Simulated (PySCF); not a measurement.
Several orderings of computed values.

Species are written as SMILES; each is one conformer at its optimised geometry, gas phase, non-relativistic unless stated; the electronic structure was computed with PySCF and density fitting.

Dipoles, sizes and rotational constants follow the conformer. The torsions of the flexible species, by atom-mapped SMILES:
- `[N:1]#[C:2][Si@H:3]([NH2:4])[SiH3:5]`: H–N4–Si3–C2 -81°, H–N4–Si3–C2 61°
- `[H]/[C:1]=[CH:2]/[C:3]([Cl:4])=[CH:5]\[SiH3:6]`: C1–C2–C3–Cl4 180°
- `[CH2:1]=[C:2]([CH3:3])[c:4]1[cH:5][cH:6][c:7]([O-:8])[o:9]1`: C1–C2–C4–C5 -1°
- `[CH2:1]=[C:2][C:3]1=[CH:4][C@@H:5]1[O:6][C:7]([CH3:8])=[O:9]`: C4–C5–O6–C7 167°, C5–O6–C7–C8 180°
- `[O+:1]=[CH:2][O:3][SiH2:4][P:5]([SiH3:6])[SiH3:7]`: O1–C2–O3–Si4 0°, C2–O3–Si4–P5 -179°, O3–Si4–P5–Si6 -23°
- `[CH3:1][Si@@H:2]([NH:3])[SiH3:4]`: H–N3–Si2–C1 -159°

Question: Rank by smallest rotational constant, highest first (GFN2-xTB).
A. `[CH2]C1=CC(=O)C(=O)CC1` [radical]
B. `S=C1C=[C]C=C1` [radical]
C. `[H]/[C]=C/C(Cl)=C\[SiH3]` [radical]
D. `C1([C](C=C(Cl)C(C=1)=O)[O-])Cl` [radical]
E. `C=[C]C1=C[C@@H]1OC(C)=O` [radical]
F. `C=C(C)c1ccc([O-])o1`
G. `N[Si@@H](C#N)[SiH3]`

Answer: B (1.885 GHz), G (1.466 GHz), C (1.143 GHz), A (1.047 GHz), F (0.902 GHz), E (0.786 GHz), D (0.473 GHz).

Question: Rank by isotropic g value, lowest first (unrestricted B3LYP/pcH-1, mean-field spin–orbit at GFN2-xTB geometries).
A. `C=[C]C1=C[C@@H]1OC(C)=O` [radical]
B. `[O+]=CO[SiH2]P([SiH3])[SiH3]` [radical]
C. `O=C1C=C(Cl)[C]([O-])C=C1Cl` [radical]
D. `[NH][Si@@H]([SiH3])C` [radical]
E. `[CH2]C1=CC(=O)C(=O)CC1` [radical]
F. `[CH2]N([SiH3])[SiH3]` [radical]

Answer: A (2.00240), F (2.00283), E (2.00460), D (2.00495), C (2.00563), B (2.01138).

Cost: 10 timed runs behind this (inputs of 9 to 16 atoms) took 11 s to 2.3 min of wall time each (median 49 s), on one thread of various Arm Neoverse and Intel Xeon processors. The hosts were shared, so the times are rough.
